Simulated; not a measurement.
Correlation energies from several functionals, in hartree. Species: Mt4+ [Rn] 5f14 6d5; Pb2+ [Hg]; Co4+ [Ar] 3d5; Be+ [He] 2s1; Ca [Ar] 4s2. Calculated with a radial shooting solver on a logarithmic mesh with Libxc functionals: non-relativistic Kohn-Sham, LDA (Slater exchange, Perdew-Wang correlation), spin-polarised, spherical densities, point nucleus. Every spin shell is full or empty, so the densities are truly spherical. Functionals are evaluated on that one density, not self-consistently.

| functional | Mt4+ | Pb2+ | Co4+ | Be+ | Ca |
|---|---|---|---|---|---|
| PW92 | -11.601 | -8.4606 | -2.0644 | -0.17228 | -1.5762 |
| PZ | -11.611 | -8.4682 | -2.0520 | -0.17149 | -1.5738 |
| Chachiyo | -11.485 | -8.3698 | -2.0251 | -0.16886 | -1.5488 |
| PBE | -7.0139 | -4.9789 | -1.0425 | -0.053690 | -0.77263 |
| PBEsol | -7.7932 | -5.5708 | -1.1999 | -0.068555 | -0.89957 |
| AM05 | -11.013 | -7.9774 | -1.8973 | -0.15060 | -1.4320 |
| OP (B88) | -5.8286 | -4.3142 | -1.0375 | -0.068420 | -0.79646 |
| revTPSS | -7.0501 | -5.0177 | -1.0631 | -0.054803 | -0.79815 |
| SCAN | -7.0563 | -5.0118 | -1.0332 | -0.050331 | -0.77392 |
| r2SCAN | -7.0541 | -5.0277 | -1.0411 | -0.050397 | -0.78132 |
| B95 | -8.8047 | -6.1950 | -1.2564 | -0.061788 | -0.91091 |

Timing: 5 timed runs behind this took 0.14 to 0.61 s of wall time each (median 0.27 s), on one thread (processor not recorded).
